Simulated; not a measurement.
Species: C$_{8}$H$_{6}$SSe, SMILES `c1csc(-c2ccc[se]2)c1` with one electron added (charge -1, multiplicity 2).

Task: Give a relaxed geometry from PBE0-D3(BJ)/def2-SVP run with an electronic-structure code.

Result: One answer among several that fit: the end point of this relaxation, one of several conformers (outside a Z-matrix the atoms follow the SMILES, hydrogens last).
Cartesian coordinates (Å) in one orientation:
```xyz
16

C      2.800     1.176    -0.344
C      3.232     0.027     0.287
S      1.874    -0.986     0.720
C      0.704     0.158     0.037
C     -0.674    -0.112     0.080
C     -1.364    -1.224     0.611
C     -2.765    -1.190     0.493
C     -3.311    -0.082    -0.125
Se    -1.947     1.110    -0.651
C      1.404     1.266    -0.492
H      3.491     1.947    -0.698
H      4.248    -0.283     0.523
H     -0.824    -2.049     1.082
H     -3.397    -2.001     0.872
H     -4.359     0.138    -0.316
H      0.888     2.103    -0.967
```
